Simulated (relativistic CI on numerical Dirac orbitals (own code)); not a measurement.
Pu LXXXVIII: computed level list

These numbers are calculated, not measured: Dirac-Coulomb-Breit CI, orbitals from a KLI potential per configuration, a model potential for QED, unscaled Slater integrals (own radial code, finite nucleus).

Configuration list (outside the closed core 1s2): 2s²2p³, 2s2p⁴, 2p⁵, 2s²2p²3s, 2s²2p²3p, 2p⁴3s, 2s²2p²3d, 2p⁴3p, 2p⁴3d, 2s2p³3s, 2s2p³3p, 2s2p³3d, 2s²2p²4s, 2s²2p²4p, 2s²2p²4d, 2s²2p²4f. Levels of other configurations are missing.

| No. | Configuration | Term | J | E (10³ cm⁻¹) | % | Landé g |
| --- | --- | --- | --- | --- | --- | --- |
| 41 | 2p²(3P)3p | ⁴S° | 3/2 | 161058 | 35 | 1.413 |
| 42 | 2p²(1D)3p | ²D° | 5/2 | 161124 | 68 | 1.149 |
| 43 | 2p²(1D)3p | ²P° | 1/2 | 161407 | 88 | 0.578 |
| 44 | 2p²(3P)3d | ⁴F | 5/2 | 161778 | 51 | 0.933 |
| 45 | 2p²(3P)3d | ⁴F | 3/2 | 161786 | 43 | 0.912 |
| 46 | 2p²(3P)3d | ⁴D | 1/2 | 161875 | 77 | 0.282 |
| 47 | 2p²(1D)3d | ²G | 7/2 | 161910 | 58 | 0.968 |
| 48 | 2p²(3P)3d | ²D | 5/2 | 162061 | 38 | 1.094 |
| 49 | 2p²(1D)3d | ²D | 3/2 | 162109 | 48 | 1.074 |
| 50 | 2p²(1D)3d | ²P | 1/2 | 162226 | 40 | 1.489 |
| 51 | 2p²(3P)4s | ⁴P | 1/2 | 164089 | 44 | 1.976 |
| 52 | 2p²(3P)3d | ⁴D | 7/2 | 164107 | 43 | 1.293 |
| 53 | 2p²(1D)3d | ²G | 9/2 | 164281 | 66 | 1.144 |
| 54 | 2p²(3P)3d | ²P | 3/2 | 164310 | 43 | 1.320 |
| 55 | 2p²(3P)3d | ²F | 5/2 | 164345 | 44 | 1.100 |
| 56 | 2p²(1D)3d | ²D | 5/2 | 164467 | 48 | 1.267 |
| 57 | 2s2p³(2P°)<3P°>3p | ⁴D | 7/2 | 164470 | 38 | 1.327 |
| 58 | 2p²(1D)3d | ²F | 7/2 | 164575 | 61 | 1.159 |
| 59 | 2s2p³(2P°)<3P°>3p | ²P | 3/2 | 164575 | 26 | 1.365 |
| 60 | 2p²(1S)4p | ²P° | 1/2 | 164619 | 47 | 0.646 |
| 61 | 2p²(3P)3d | ²D | 3/2 | 164686 | 50 | 1.015 |
| 62 | 2p²(3P)3d | ²P | 1/2 | 164708 | 54 | 1.260 |
| 63 | 2s2p³(2P°)<3P°>3p | ⁴P | 5/2 | 164804 | 35 | 1.362 |
| 64 | 2s2p³(2P°)<3P°>3p | ²P | 1/2 | 164844 | 41 | 1.329 |
| 65 | 2s2p³(2P°)<3P°>3d | ⁴D° | 5/2 | 165539 | 30 | 1.200 |
| 66 | 2s2p³(2P°)<1P°>3p | ²D | 5/2 | 165559 | 34 | 1.245 |
| 67 | 2s2p³(2P°)<3P°>3d | ⁴D° | 3/2 | 165610 | 30 | 1.293 |
| 68 | 2s2p³(2P°)<3P°>3d | ²F° | 7/2 | 165621 | 28 | 1.169 |
| 69 | 2s2p³(2P°)<3P°>3d | ⁴P° | 1/2 | 165685 | 47 | 2.103 |
| 70 | 2s2p³(2P°)<1P°>3p | ²P | 3/2 | 165772 | 38 | 1.212 |

Energies count from the lowest computed level; ° marks odd parity. Percentages are summed over parent terms; the parents shown are those of the largest component, closed shells are left out there, and <> holds an intermediate term.

The mean weight of the leading LS term, summed over parents, in these 30 levels is 46 %, and that of the leading jj configuration (from the same eigenvectors) 96 %, so the LS labels are nominal.

At this charge energies of transitions that change n are usually good to better than 1 %, and those within a shell (Δn = 0) to a few per cent.

LS names give the leading component of a level, which can be under half, so a name can repeat, a term be missing and a line seem to break the LS rules.

The run behind this needed 1.2 s on one thread (processor not recorded).
